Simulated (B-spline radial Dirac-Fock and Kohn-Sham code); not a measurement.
**Mt⁹⁷⁺: eigenvalues, ΔSCF and the reference**

System: meitnerium as Mt⁹⁷⁺ in the configuration [Ne] 3s2 (predicted ground configuration).

The density-functional columns are spherical, spin-unpolarised Dirac-Kohn-Sham results without Breit or QED terms: −ε is minus the orbital energy of the initial state and ΔSCF the difference of two total energies. The reference in the last column comes from Dirac-Fock (average of configuration) total-energy differences with a finite nucleus, the Breit interaction including its frequency dependence, and self-energy and vacuum-polarisation corrections. All numbers are from a B-spline atomic structure program, in eV; a selection of levels is shown. The Kohn-Sham columns are given as differences from the reference. For the 1s level of heavy atoms much of the gap between ΔSCF and the reference is the Breit and QED part, -1331.0 eV here; for other levels the error of the functional can be larger.

```tsv
level	LDA −ε − DF	LDA ΔSCF − DF	Dirac-Fock
K	+228.9	+1366.4	188626.5
L1	-209.2	+71.1	46423.6
L2	-53.3	+308.6	45499.9
L3	-164.7	+95.0	36080.3
M1	-30.9	+76.5	18666.2
```

For the outermost level NIST gives 18700 ± 400 eV (theoretical); the differences from it are LDA −ε -64.78, LDA ΔSCF +42.68, Dirac-Fock -33.85 eV.

Values without a named source are computed, but for edge energies of neutral atoms, which are taken from tables.
